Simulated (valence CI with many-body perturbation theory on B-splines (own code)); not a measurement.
The numbers below are computed, except where a source is named.
**Basis-set convergence for Pa¹⁹⁺**

Level of theory: configuration interaction combined with many-body perturbation theory (CI+MBPT): four valence electrons over a frozen Dirac-Fock core [Xe] 4f14, a basis of 7 s, 7 p, 8 d, 6 f, 4 g, 1 h functions for each j, with the one-electron correlation potential Σ1 (screened to all orders), the two-electron term Σ2, the three-electron term Σ3, Breit, model QED; selected single and double excitations, second order for the rest, scaled by the run's own slope (own B-spline code, finite nucleus).

No measured levels were compared; by estimate terms of the open shell hold to 2 to 4 % of their energy, and close levels can change places. Only levels of the ground parity were solved; by the run's estimate the other parity begins above the list, which can be wrong where configurations are misplaced.

The reference run has the lowest level (5d3/2^4) J=0 and an ionisation energy of 461.483 eV. Its largest variational space holds 19282 state functions.

Levels are named by their leading jj configuration (3d3/2^4 stands for four electrons in 3d with j = 3/2), which in mixed levels can hold well under half, so a name can repeat and another be missing. Letters in brackets count levels of one name in rising energy.

Changed runs:
A. basis 6 s, 6 p, 5 d, 5 f, 1 g
B. basis 5 s, 5 p, 4 d, 4 f

Excitation energies of the reference run in cm⁻¹, and shifts in cm⁻¹:

| Level | Reference | A | B |
| --- | --- | --- | --- |
| (5d3/2^3 5d5/2) J=1 | 59150 | -216 | -482 |
| (5d3/2^3 5d5/2) J=2 | 81275 | -147 | +58 |
| (5d3/2^3 5d5/2) J=4 | 81350 | -3.8 | +392 |
| (5d3/2^3 5d5/2) J=3 | 87835 | -76 | +368 |
| (5d3/2^2 5d5/2^2) J=0 [a] | 134639 | -194 | -416 |
| (5d3/2^2 5d5/2^2) J=2 [a] | 137724 | -139 | +217 |
| (5d3/2^2 5d5/2^2) J=4 [a] | 139970 | -197 | -122 |
| (5d3/2^2 5d5/2^2) J=3 [a] | 142067 | -206 | +33 |
| (5d3/2^2 5d5/2^2) J=5 | 150759 | -86 | +465 |
| (5d3/2^2 5d5/2^2) J=1 | 155577 | -91 | +502 |
| (5d3/2^2 5d5/2^2) J=6 | 157093 | -10 | +734 |
| (5d3/2^2 5d5/2^2) J=3 [b] | 163400 | -27 | +983 |
| Ionisation energy (eV) | 461.483 | -0.066 | -0.144 |

Time and hardware: 3 timed runs behind this took 78 s to 2 min of wall time each, on one thread of Arm Neoverse N1. The hosts were shared with other jobs.
